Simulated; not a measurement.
Reaction (substitution at a C–C bond): `C=CC(C=C)=CC` + `Cl[SiH2][NH][GeH3]` → `C=C[N]([GeH3])[SiH2]Cl` + `C=C/C=C/C`

Program: an electronic-structure code. Geometries: PBE0-D4/def2-TZVP. ΔE: electronic, gas phase. CBS: MP2 limit from def2 TZ/QZ plus the TZ coupled-cluster correction, frozen cores. Functionals use def2-TZVPP. For Ge outer-core shells are correlated without core-valence functions, which leaves a few kJ/mol of doubt a bond. Scalar relativity is left out up to krypton. Each species was taken in one conformer, which may not be the lowest.

| level | ΔE (kcal/mol) | difference from CCSD(T)/CBS |
| --- | --- | --- |
| PBE-D4 | 1.7 | -1.7 |
| PBE0-D4 | 2.4 | -1.0 |
| ωB97X-V | 2.6 | -0.8 |
| ωB97M-V | 2.8 | -0.6 |
| B2PLYP | 2.7 | -0.7 |
| PBE | 1.7 | -1.7 |
| r2SCAN | 2.1 | -1.3 |
| PBE0 | 2.4 | -1.0 |
| HF/def2-TZVPP | 3.0 | -0.4 |
| MP2/def2-TZVPP | 3.7 | 0.3 |
| SCS-MP2/def2-TZVPP | 3.5 | 0.1 |
| CCSD/def2-TZVPP | 3.3 | -0.1 |
| MP2/def2-QZVPP | 3.8 | 0.4 |
| SCS-MP2/def2-QZVPP | 3.7 | 0.3 |
| HF/CBS(def2) | 3.0 | -0.4 |
| MP2/CBS(def2) | 3.8 | 0.4 |
| CCSD(T)/CBS | 3.4 | 0 |

Largest T1 diagnostic among the species: 0.012.

CCSD(T)/CBS has its own doubt, a few kJ/mol and more with outer-core shells, so smaller differences from it don't rank the levels.

Wall-clock times of runs on species here (10 to 17 atoms): PBE-D4/def2-TZVPP single point (4 runs), 2.4 to 7 s each on 2 to 4 threads, plus one NVIDIA H100 GPU for 2 of the runs; PBE0-D4/def2-TZVP vibrational analysis (2 runs), 2.3 to 2.5 min each on 4 threads. They ran on AMD EPYC 7R13 or Arm Neoverse V1 (where recorded). Some hosts and some GPUs were shared with other jobs. The program was a development build.
